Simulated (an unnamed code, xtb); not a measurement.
One start relaxed at several levels (xtb for GFN2-xTB, else the unnamed code in def2-TZVP; the unnamed code runs unrestricted): ZnCl2 (intended: bonds Zn1–Cl2, Zn1–Cl3), every atom displaced at random, sigma 0.20 A.

```xyz
3

Zn     0.2878    -0.2438     0.3611
Cl    -1.0319     0.6532    -2.0787
Cl     0.7443    -0.4095     1.7177
```
Charge 0, spin multiplicity 3.

Bonds are judged by distance (1.2 times the sum of covalent radii, 1.32 for bridging hydrogen, 1.5 where pieces are held stiffly; atoms across a flat four-ring of two O, N, S or halogen bridges, and doubly bridged s-block atoms, are not joined).

The multiplicity alone is fixed; the levels may sit in different spatial states.

```tsv
level	first stationary point	lowering from it (kcal/mol)	final structure	point group	Cl–Zn bonds (Å)	lowest mode (cm⁻¹)	rough cost (core-s, shared machine)
GFN2-xTB	minimum	0.0	same bonds	C2v	2.426	163	-
PBE	minimum	0.0	same bonds	C2v	2.363 to 2.364	168	200
PBE0	minimum	0.0	same bonds	C2v	2.349 to 2.350	185	300
```

The multiplicity was held at 3; other spin states were not compared. This triplet is an excited state: ground-state ZnCl2 is a linear closed-shell singlet. At all three levels the triplet folds to an acute Cl–Zn–Cl angle, with the two Cl atoms close together though outside the distance limit for a bond.
GFN2-xTB: This xTB method has no spin polarisation; the multiplicity only sets the occupations.
PBE: At the end point <S²> = 2.00.
PBE0: At the end point <S²> = 2.01.
